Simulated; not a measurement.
Values are calculated unless marked as measured or tabulated.
Initial-state core-level shifts of the curium ion Cm3+ when its valence configuration changes from [Rn] 5f7. Code: a radial shooting solver on a logarithmic mesh with Libxc functionals. Model: Dirac Kohn-Sham, PBE, spin-unpolarised, spherical densities, point nucleus; open shells fill j = l - 1/2 first. Shifts are changes of the shell-averaged eigenvalues in eV (positive: less bound).

valence               1s       4s       4d       6p
5f6 7p1           -8.024   -8.718   -8.701   -5.385
5f5 7s1 7p1      -15.966  -17.406  -17.362  -10.039
5f5 6d1 7s1      -12.768  -14.153  -14.109   -7.264
5f4 7s1 7p2      -25.261  -27.527  -27.443  -15.507
5f5 7p2          -16.844  -18.298  -18.252  -10.839
5f6 6d1           -4.981   -5.629   -5.612   -2.638
5f6 7s1           -7.114   -7.800   -7.784   -4.540
5f4 6d1 7s1 7p1  -21.955  -24.159  -24.077  -12.760
5f4 6d2 7s1      -18.673  -20.814  -20.735   -9.950

Time and hardware: 10 timed runs behind this took 0.2 to 0.23 s of wall time each (median 0.21 s), on one thread (processor not recorded).
